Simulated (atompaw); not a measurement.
## Logarithmic derivatives: uranium, PAW (atompaw)

atompaw 4.2.0.5 input, output lines left out:

```
U 92
GGA-PBE scalarrelativistic loggrid 2001 logderivrange -5 5 251
7 7 6 5 0 0
7 0 0
7 1 0
6 2 1
5 3 3
0 0 0
c
c
c
c
c
c
v
c
c
c
c
v
v
c
c
c
v
c
v
3
3.00 2.90 2.15 1.80
y
0.75
n
n
y
0.15
n
y
2.5
n
bloechl sinc
bessel
```

The phase is arctan(r·u′/u) with u = r·R(r), unwrapped; energies in Ry, scanned from -5 to 5 Ry. A pole is an energy at which the radial function vanishes at the test radius. The pseudo phase is shifted by a multiple of π to meet the all-electron one at the reference energy, and phase errors are pseudo minus all-electron; the curves can meet again beyond the range given. Levels narrower than the energy grid can be missing from the lists of poles.

| channel | radius (bohr) | reference energy (Ry) | poles, all-electron | poles, pseudo | unbroken range about the reference energy with phases within 0.05 rad | phase error 1 Ry above the reference energy (rad) |
| --- | --- | --- | --- | --- | --- | --- |
| s | 3.01 | -1.10 | -4.42, 1.56 | -2.65, 1.57 | -2.4 to 4.1 | +0.001 |
| p | 3.01 | -0.74 | -2.43, 3.37 | -2.43, 3.15 | below 4.5 | -0.008 |
| d | 3.01 | -1.04 | -0.08 | -0.08 | below 2.5 | -0.000 |
| f | 3.01 | -1.20 | -1.09, 3.00 | -1.09, 3.01 | below 0.4 | +0.016 |

Note: ghost state, extra bound levels that the all-electron valence spectrum of the same l lacks: s at -36.6 eV. A true bound ghost makes a file unfit for plane-wave use.

Phases in the f channel:

| E (Ry) | all-electron | pseudo |
| --- | --- | --- |
| -5.00 | 1.414 | 1.415 |
| -4.52 | 1.405 | 1.406 |
| -4.04 | 1.393 | 1.395 |
| -3.56 | 1.380 | 1.381 |
| -3.08 | 1.361 | 1.363 |
| -2.60 | 1.336 | 1.339 |
| -2.12 | 1.294 | 1.298 |
| -1.64 | 1.189 | 1.195 |
| -1.16 | -1.397 | -1.396 |
| -0.68 | -1.818 | -1.810 |
| -0.20 | -1.966 | -1.950 |
| 0.28 | -2.244 | -2.203 |
| 0.76 | -3.143 | -3.033 |
| 1.24 | -4.164 | -4.134 |
| 1.72 | -4.475 | -4.470 |
| 2.20 | -4.602 | -4.602 |
| 2.68 | -4.675 | -4.675 |
| 3.16 | -4.728 | -4.727 |
| 3.64 | -4.775 | -4.769 |
| 4.12 | -4.824 | -4.811 |
| 4.60 | -4.888 | -4.858 |

The phases are scanned on a grid, which can step over a narrow ghost, so a range of agreement may be shorter than given.

Time and hardware: the atompaw run behind this took 8.8 s of wall time on one thread (processor not recorded).
